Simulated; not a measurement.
Calculated with an electronic-structure code (gas phase, PBE0-D4/def2-TZVP geometries, no zero-point term in ΔE). CCSD(T)/CBS is the MP2 limit (def2-TZVPP, def2-QZVPP) plus CCSD(T) − MP2 in def2-TZVPP, frozen cores. Each species was taken in one conformer, which may not be the lowest.

`C[CH2][Al]([OH])[OH]` + `O[SiH](Cl)[SiH](Cl)Cl` → `C[CH2][Al]([OH])[Cl]` + `O[SiH](O)[SiH](Cl)Cl`  (redistribution)

```
                species  MP2/CBS(def2) energy (Eh)
 `C[CH2][Al]([OH])[OH]`                 -472.74808
`O[SiH](Cl)[SiH](Cl)Cl`                -2034.56468
 `C[CH2][Al]([OH])[Cl]`                 -856.74940
 `O[SiH](O)[SiH](Cl)Cl`                -1650.57581
```

**Question.** Work out ΔE.

**Answer.** ΔE = (-856.74940) + (-1650.57581) − (-472.74808) − (-2034.56468) = -0.01245 Eh = -7.8 kcal/mol. CCSD(T)/CBS gives -8.4 kcal/mol.

Largest T1 diagnostic among the species: 0.011.

In def2-TZVPP, CCSD(T) changes the Hartree–Fock value by +2.7 kcal/mol (the triples alone add +0.4 kcal/mol) and MP2 changes it by +3.3 kcal/mol. From PBE to PBE0 (25 % exact exchange), in def2-TZVPP and without D4, ΔE moves by −0.9 kcal/mol.

Wall times of runs on species here: PBE0-D4/def2-TZVP vibrational analysis (2 runs), 2.5 to 2.7 min each. They ran on 4 threads of Arm Neoverse V1 or Arm Neoverse V2. Shared hosts; development build.
